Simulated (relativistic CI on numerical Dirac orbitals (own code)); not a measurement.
## Cm LX: computed level list

Method of calculation: Dirac-Coulomb-Breit CI, KLI orbitals optimised for each configuration, model QED, unscaled Slater integrals (own radial code, finite nucleus).

CI space (outside the closed core [Ar] 3d10): 4s²4p⁶4d, 4s²4p⁶4f, 4s²4p⁵4d², 4s²4p⁵4d4f, 4s4p⁶4d², 4s4p⁶4d4f, 4s²4p⁶5s, 4s²4p⁶5p, 4p⁶4d³, 4p⁵4d⁴, 4p⁵4d³4f, 4s4p⁶4f², 4s4p⁵4f³, 4p⁶4f³. Double excitations out of closed p, d and f shells are left out; levels of such configurations are missing from the list, as are those of other unlisted configurations, and high levels can miss mixing partners.

The lowest level is 4s²4p⁶4d ²D3/2, with 100 % of that term; Hund's rules for 4s²4p⁶4d give ²D with J = 3/2, in agreement.

```tsv
No.	Configuration	Term	J	E (eV)	%	Landé g	jj configuration (%)
1	4s²4p⁶4d	²D	3/2	0.000	100	0.790	4d3/2 (100)
2	4s²4p⁶4d	²D	5/2	75.536	100	1.191	4d5/2 (100)
3	4p⁵4d²(3F)	⁴D°	3/2	235.504	36	0.952	4p3/2^3 4d3/2^2 (99)
4	4p⁵4d²(3F)	⁴D°	1/2	238.172	79	0.163	4p3/2^3 4d3/2^2 (96)
5	4p⁵4d²(3F)	⁴F°	5/2	241.026	33	1.004	4p3/2^3 4d3/2^2 (98)
6	4p⁵4d²(3F)	²G°	7/2	242.597	35	1.017	4p3/2^3 4d3/2^2 (100)
7	4p⁵4d²(1S)	²P°	3/2	255.515	34	1.318	4p3/2^3 4d3/2^2 (98)
8	4p⁵4d²(3F)	⁴D°	5/2	306.528	47	1.275	4p3/2^3 4d3/2 4d5/2 (99)
9	4p⁵4d²(3F)	⁴G°	9/2	310.844	69	1.167	4p3/2^3 4d3/2 4d5/2 (100)
10	4p⁵4d²(3F)	⁴F°	7/2	312.283	41	1.246	4p3/2^3 4d3/2 4d5/2 (98)
11	4p⁵4d²(3F)	⁴D°	3/2	315.466	47	1.095	4p3/2^3 4d3/2 4d5/2 (98)
12	4p⁵4d²(3P)	⁴P°	5/2	316.030	37	1.201	4p3/2^3 4d3/2 4d5/2 (99)
13	4p⁵4d²(1G)	²H°	11/2	317.529	73	1.130	4p3/2^3 4d3/2 4d5/2 (99)
14	4p⁵4d²(3F)	²G°	7/2	318.483	45	1.067	4p3/2^3 4d3/2 4d5/2 (99)
15	4p⁵4d²(3P)	²S°	1/2	321.830	35	1.628	4p3/2^3 4d3/2 4d5/2 (100)
16	4p⁵4d²(1G)	²F°	7/2	325.600	33	1.130	4p3/2^3 4d3/2 4d5/2 (99)
17	4p⁵4d²(3P)	⁴D°	5/2	326.127	46	1.232	4p3/2^3 4d3/2 4d5/2 (99)
18	4p⁵4d²(3P)	⁴S°	3/2	328.270	37	1.455	4p3/2^3 4d3/2 4d5/2 (99)
19	4p⁵4d²(1G)	²G°	9/2	329.377	64	1.094	4p3/2^3 4d3/2 4d5/2 (99)
20	4p⁵4d²(1G)	²F°	5/2	335.172	52	0.877	4p3/2^3 4d3/2 4d5/2 (62)
21	4p⁵4d²(3F)	²D°	3/2	347.689	44	0.864	4p3/2^3 4d3/2 4d5/2 (97)
22	4p⁵4d²(3P)	²P°	1/2	356.354	74	0.637	4p3/2^3 4d3/2 4d5/2 (95)
23	4s²4p⁶4f	²F°	7/2	378.072	66	1.170	4f7/2 (66)
24	4s²4p⁶4f	²F°	5/2	382.954	62	0.869	4f5/2 (62)
25	4p⁵4d²(3F)	⁴G°	11/2	385.932	73	1.215	4p3/2^3 4d5/2^2 (99)
26	4p⁵4d²(1D)	²D°	5/2	390.413	51	1.205	4p3/2^3 4d5/2^2 (99)
27	4p⁵4d²(3F)	⁴F°	9/2	393.163	50	1.199	4p3/2^3 4d5/2^2 (99)
28	4p⁵4d²(1D)	²P°	1/2	399.222	59	1.110	4p3/2^3 4d5/2^2 (99)
29	4p⁵4d²(1D)	²F°	7/2	399.456	44	1.224	4p3/2^3 4d5/2^2 (86)
30	4p⁵4d²(1S)	²P°	3/2	413.670	56	1.279	4p3/2^3 4d5/2^2 (100)
31	4p⁵4d²(3F)	²F°	7/2	419.425	36	1.141	4p3/2^3 4d5/2^2 (78)
32	4p⁵4d²(3P)	²P°	3/2	428.212	54	1.285	4p3/2^3 4d5/2^2 (97)
33	4p⁵4d²(3F)	²D°	5/2	431.089	55	1.161	4p3/2^3 4d5/2^2 (96)
34	4s²4p⁵4d4f	⁴G	5/2	582.982	84	0.619	4p3/2^3 4d3/2 4f5/2 (99)
35	4s²4p⁵4d4f	²I	11/2	593.820	46	0.967	4p3/2^3 4d3/2 4f5/2 (100)
36	4s²4p⁵4d4f	⁴G	7/2	594.049	41	0.889	4p3/2^3 4d3/2 4f5/2 (94)
37	4s²4p⁵4d4f	⁴F	3/2	596.582	37	0.824	4p3/2^3 4d3/2 4f5/2 (98)
38	4s²4p⁵4d4f	⁴D	1/2	597.806	65	0.290	4p3/2^3 4d3/2 4f5/2 (98)
39	4s²4p⁵4d4f	²D	5/2	599.062	29	1.024	4p3/2^3 4d3/2 4f5/2 (96)
40	4s²4p⁵4d4f	⁴H	9/2	599.324	32	0.919	4p3/2^3 4d3/2 4f5/2 (99)
41	4s²4p⁵4d4f	²F	7/2	602.624	31	1.021	4p3/2^3 4d3/2 4f5/2 (99)
42	4s²4p⁵4d4f	⁴F	3/2	605.005	66	0.619	4p3/2^3 4d3/2 4f5/2 (90)
43	4s²4p⁵4d4f	⁴F	5/2	606.781	37	0.929	4p3/2^3 4d3/2 4f5/2 (92)
44	4s²4p⁵4d4f	²H	9/2	612.402	37	0.996	4p3/2^3 4d3/2 4f5/2 (95)
45	4s²4p⁵4d4f	⁴P	1/2	613.728	50	1.913	4p3/2^3 4d3/2 4f5/2 (89)
```

Energies count from the lowest computed level; ° marks odd parity. Percentages are summed over parent terms; the parents shown are those of the largest component, closed shells are left out there. Filled j subshells are mostly left out of the jj labels.

The mean weight of the leading LS term, summed over parents, in these 45 levels is 52 %, and that of the leading jj configuration (from the same eigenvectors) 95 %, so jj coupling describes them better and the LS labels are nominal.

At this charge energies of transitions that change n are usually good to better than 1 %, and those within a shell (Δn = 0) to a few per cent.

LS names give the leading component of a level, which can be under half, so a name can repeat, a term be missing and a line seem to break the LS rules.

Timing: the run behind this took 1.2 s (wall time) on one thread of Intel Xeon 6975P-C (Granite Rapids). The host was shared with other jobs, which can slow a run.
